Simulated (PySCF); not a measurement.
Order these species by their calculated properties.

Species are written as SMILES; each is one conformer at its optimised geometry, gas phase, non-relativistic unless stated; the electronic structure was computed with PySCF and density fitting.

Dipoles, sizes and rotational constants follow the conformer. The torsions of the flexible species, by atom-mapped SMILES:
- `[CH3:1][C:2](=[O:3])[O:4][CH:5]=[C:6]1[CH2:7][CH:8]([CH3:9])[CH2:10]1`: C1–C2–O4–C5 179°, C2–O4–C5–C6 178°
- `[CH3:1][CH2:2][CH2:3][Si@@H:4]([F:5])[CH2:6]/[CH:7]=[CH:8]/[F:9]`: C1–C2–C3–Si4 66°, C2–C3–Si4–F5 49°, C3–Si4–C6–C7 63°, Si4–C6–C7–C8 -110°
- `[CH:1]#[C:2][C:3](=[CH2:4])[c:5]1[cH:6][cH:7][o:8][cH:9]1`: C2–C3–C5–C6 180°
- `[CH3:1][CH:2][C@H:3]([C:4]#[N:5])[O:6][CH3:7]`: C1–C2–C3–C4 -85°, C2–C3–O6–C7 178°
- `[CH3:1][C@@H:2]([CH2:3][SiH3:4])[CH:5]1[C@H:6]([F:7])[C@H:8]1[F:9]`: C1–C2–C3–Si4 -63°, C1–C2–C5–C6 83°
- `[CH2:1][C:2]#[C:3][CH2:4][CH2:5][CH3:6]`: C3–C4–C5–C6 66°
- `[O:1]=[S:2](=[O:3])([O-:4])[CH:5]1[CH2:6][CH2:7]1`: O1–S2–C5–C6 87°
- `[CH3:1]/[CH:2]=[CH:3]\[P@:4](=[O:5])([O-:6])[CH2:7][CH3:8]`: C2–C3–P4–O5 -38°, C3–P4–C7–C8 178°
- `[CH3:1][CH2:2][SiH2:3][OH:4]`: C1–C2–Si3–O4 176°, H–O4–Si3–C2 54°
- `[F:1][CH2:2][Si@H:3]([Cl:4])[C:5]1=[C:6]([Cl:7])[CH2:8][CH2:9]1`: F1–C2–Si3–Cl4 178°, C2–Si3–C5–C6 -96°

The conformers of `O=CO[C@@H]1CC[C@@H]2C[C@@H]2C1` and `COC(=O)[C@@H]1CC=CCC1` aren't listed.

Problem. Rank by HOMO–LUMO gap, highest first (PBE0/pcSseg-1 at GFN2-xTB geometries).
A. `C(=C\C[Si@H](F)CCC)/F`
B. `[C@H]12[C@@H](C2)CC[C@@H](OC=O)C1`
C. `CC(=O)OC=C1CC(C)C1`
D. `C(#C)C(=C)c1ccoc1`

Solution. B (8.19 eV), A (7.19 eV), C (6.53 eV), D (5.40 eV).

Problem. Rank by smallest rotational constant, lowest first (GFN2-xTB).
A. `[CH2]C#CCCC` [radical]
B. `CC(=O)OC=C1CC(C)C1`
C. `O=S(C1CC1)([O-])=O`
D. `C[C@H]1C=C([CH]1)C` [radical]
E. `C#CC(=C)c1ccoc1`
F. `C[CH][C@H](C#N)OC` [radical]
G. `C/C=C\[P@](=O)([O-])CC`
H. `C[C@@H](C[SiH3])C1[C@H](F)[C@H]1F`

Solution. B (0.491 GHz), H (0.559 GHz), E (0.918 GHz), G (1.128 GHz), F (1.410 GHz), A (1.512 GHz), C (1.879 GHz), D (2.137 GHz).

Problem. By how much do the two ends of that ranking differ?

Solution. By 1.646 GHz, between `CC1=C[C@H](C)[CH]1` [doublet state] and `CC(=O)OC=C1CC(C)C1`.

Problem. Rank by HOMO energy, highest first (PBE0/pcSseg-1 at GFN2-xTB geometries).
A. `C#CC(=C)C1=COC=C1`
B. `FC[Si@H](Cl)C1=C(Cl)CC1`
C. `O(C=C1CC(C)C1)C(C)=O`
D. `COC(=O)[C@@H]1CC=CCC1`
E. `O=CO[C@@H]1CC[C@@H]2C[C@@H]2C1`
F. `C[C@@H](C[SiH3])C1[C@H](F)[C@H]1F`
G. `CC[SiH2]O`

Solution. A (-6.55 eV), C (-6.70 eV), D (-7.14 eV), B (-7.38 eV), E (-7.84 eV), F (-7.95 eV), G (-8.05 eV).

Problem. Rank by dipole moment, lowest first (PBE0/pcSseg-1 at GFN2-xTB geometries).
A. `CC(=O)OC=C1CC(C)C1`
B. `C#CC(=C)c1ccoc1`
C. `CCC[Si@@H](F)C/C=C/F`
D. `CC[SiH2]O`
E. `C([SiH3])[C@@H](C1[C@@H]([C@H]1F)F)C`

Solution. B (0.57 D), C (0.76 D), E (1.06 D), D (1.77 D), A (2.41 D).

Cost: 13 timed runs behind this (inputs of 12 to 22 atoms) took 12 s to 2.1 min of wall time each (median 54 s), on one thread of various AMD EPYC, Arm Neoverse and Intel Xeon processors (where recorded). Some hosts were shared, so the times are rough.
